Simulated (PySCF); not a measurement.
Isomers of [C6H6O2S]+ (charge +1 and doublet state), one GFN2-xTB conformer each. Single-point energies are computed at B3LYP/pcH-1 (PySCF, gas phase, no added dispersion term), electronic only. GFN2-xTB treats the open shell by occupation alone, and not every SCF solution was tested for stability.

Question: Rank them by B3LYP/pcH-1 energy, lowest first (kJ/mol).
A. `[CH3:1][S+:2][c:3]1[cH:4][cH:5][c:6](=[O:7])[o:8][cH:9]1` (charge +1 and doublet state) with C1–S2–C3–C4 0°
B. `[CH2+:1][C:2]([C:3]#[C:4][C:5](=[O:6])[OH:7])[S:8][CH3:9]` (charge +1 and doublet state) with H–C1–C2–C3 180° and 0°, C4–C5–O7–H 180°, C1–C2–S8–C9 180°

Answer: A (0.0), B (151.1).

As drawn, the higher has an O–H bond, which the lower lacks. GFN2-xTB itself gives, in the same order: 0.0, 172.0. Both levels put the same isomer lowest.

Of two timed runs behind this (inputs of 15 atoms), the shorter took 2.1 min of wall time and the longer 2.3 min, on one thread of Arm Neoverse V1 or Arm Neoverse V2. The hosts were shared with other jobs.
